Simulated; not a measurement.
Consider the ligand exchange at the Al–C bond: `[CH3][Al]([CH3])[CH2]S` + `O=C/C=C\O` → `[CH3][Al-]1([CH3])[O]C=CC=[O+]1` + CH₃SH.

Gas-phase electronic energies from the program, PBE0-D4/def2-TZVP geometries. CBS: MP2 limit from def2 TZ/QZ plus the TZ coupled-cluster correction, frozen cores. This one scheme is used for every species. Functionals use def2-TZVPP. HSE06 is defined as in plane-wave codes. Each species was taken in one conformer, which may not be the lowest. Close contacts that the SMILES don't draw, and that count in the energies: S···Al 2.52 Å in `[CH3][Al]([CH3])[CH2]S`.

CCSD(T)/CBS gives -241.9 kJ/mol.

Another level gave -241.0 kJ/mol. Which?
A. BHLYP-D4/def2-TZVPP
B. r2SCAN0-D4/def2-TZVPP
C. PBE-QIDH/def2-TZVPP
D. HSE06/def2-TZVPP

C. PBE-QIDH -241.0, BHLYP-D4 -266.9, r2SCAN0-D4 -247.1, HSE06 -229.2 kJ/mol.

Largest T1 diagnostic among the species: 0.018.

From BLYP to BHLYP (50 % exact exchange), in def2-TZVPP and without D4, ΔE moves by −32.1 kJ/mol. At CCSD(T), def2-SVP lies −10.2 kJ/mol from the extrapolated value and def2-TZVPP +0.1 kJ/mol.

CCSD(T)/CBS has its own doubt, a few kJ/mol and more with outer-core shells, so smaller differences from it don't rank the levels.

Wall times of runs on species here: PBE0-D4/def2-TZVP vibrational analysis (3 runs), 7.5 s to 3.8 min each. They ran on 2 to 4 threads of Arm Neoverse V2 or Intel Xeon 6975P-C (where recorded). Some shared hosts; development build.
